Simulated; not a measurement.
Someone meant to run WB97X/6-31G on C3H7O (SMILES CC(C)=[OH+]), charge +1, singlet, at a GFN2-xTB geometry.

Input for the program:
Input:
```yaml
crystal:
  periodic: [false, false, false]
  atoms:
    - {symbol: C, position: [1.26954243, -0.51583496, 0.42347639]}
    - {symbol: C, position_ang: [0.00914533, 0.05602927, -0.04131588]}
    - {symbol: C, position_ang: [-1.26760724, -0.54379591, 0.33688306]}
    - {symbol: O, position_ang: [0.08605670, 1.08994692, -0.77297584]}
    - {symbol: H, position_ang: [1.18030343, -0.95387353, 1.41596058]}
    - {symbol: H, position_ang: [1.54213088, -1.33867750, -0.24775418]}
    - {symbol: H, position_ang: [2.07947599, 0.21060167, 0.37675653]}
    - {symbol: H, position_ang: [-2.08929776, -0.25830725, -0.31950050]}
    - {symbol: H, position_ang: [-1.52117278, -0.20226655, 1.34780334]}
    - {symbol: H, position_ang: [-1.19873495, -1.62886268, 0.40901627]}
    - {symbol: H, position_ang: [-0.74764167, 1.47342013, -1.11273667]}
basis:
  gaussian:
    orbitals: 6-31G
hamiltonian:
  xc: {name: wB97X}
total_charge: 1
```

Output, abridged:

```
Error: invalid value for `crystal.atoms`: an atom of a molecule in open space has symbol and position_ang alone
```

Question: Diagnose this run.

Answer: position was typed without its unit. The program stops before any SCF cycle: `Error: invalid value for 'crystal.atoms': an atom of a molecule in open space has symbol and position_ang alone`. Mend: position_ang.
```diff
   atoms:
-    - {symbol: C, position: [1.26954243, -0.51583496, 0.42347639]}
+    - {symbol: C, position_ang: [1.26954243, -0.51583496, 0.42347639]}
```
The mended run converges to -193.36265 Eh.
